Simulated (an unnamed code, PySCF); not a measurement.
Isomers of CH7GeN: 1 is [CH3][GeH2][NH2], 2 is C[NH][GeH3]; one conformer of each (the lowest of an xTB search), B3LYP-D3(BJ)/def2-TZVP minima.
Isomer 1 (charge 0, multiplicity 1):
```xyz
10

C     -1.45677     0.20017     0.19385
Ge     0.25910    -0.42947    -0.50797
N      1.57898     0.18468     0.64713
H     -2.27942    -0.16074    -0.42342
H     -1.48201     1.29026     0.19993
H     -1.59061    -0.15911     1.21338
H      0.36779    -1.96647    -0.48745
H      0.43619     0.05910    -1.97098
H      1.67286     1.19253     0.66334
H      2.49389    -0.21094     0.47219
```
Isomer 2 (charge 0, multiplicity 1):
```json
[
 {"atom": "C", "x (Å)": "-1.4093", "y (Å)": "0.0905", "z (Å)": "0.0031"},
 {"atom": "N", "x (Å)": "-0.2068", "y (Å)": "-0.7320", "z (Å)": "-0.0783"},
 {"atom": "Ge", "x (Å)": "1.4375", "y (Å)": "0.1094", "z (Å)": "0.0206"},
 {"atom": "H", "x (Å)": "-1.5540", "y (Å)": "0.7736", "z (Å)": "-0.8458"},
 {"atom": "H", "x (Å)": "-1.3730", "y (Å)": "0.6974", "z (Å)": "0.9106"},
 {"atom": "H", "x (Å)": "-2.2945", "y (Å)": "-0.5457", "z (Å)": "0.0770"},
 {"atom": "H", "x (Å)": "-0.2596", "y (Å)": "-1.3934", "z (Å)": "-0.8412"},
 {"atom": "H", "x (Å)": "1.5265", "y (Å)": "0.7562", "z (Å)": "1.4135"},
 {"atom": "H", "x (Å)": "1.6226", "y (Å)": "1.2186", "z (Å)": "-1.0475"},
 {"atom": "H", "x (Å)": "2.5106", "y (Å)": "-0.9745", "z (Å)": "-0.1677"}
]
```

No zero-point or thermal terms.

Cores are frozen in the correlated methods. Filled d and f shells under p-block atoms count as core. CBS(a, b) extrapolates the correlation energy as X⁻³ and adds the Hartree–Fock energy of set b.

Codes used: unnamed code (Gaussian basis) for Hartree–Fock, density functionals and correlated methods; PySCF for the dispersion terms. Values without a source in brackets are computed.

The comparison value is 0.795 eV (MP2/CBS(cc-pVTZ, cc-pVQZ) + ΔCCSD(T)/cc-pVTZ). It is a level with limits of its own, not the exact answer.

Q: Order these levels by how close they come to the comparison value for the electronic energy of isomer 2 less that of isomer 1, closest first: B3LYP-D4/def2-TZVPP, B2PLYP-D4/def2-TZVPP, revPBE/def2-TZVPP. Give each level's value less the comparison value.

A: B2PLYP-D4/def2-TZVPP (-0.030 eV), revPBE/def2-TZVPP (-0.040 eV), B3LYP-D4/def2-TZVPP (-0.062 eV)

The unnamed code is an electronic-structure program.
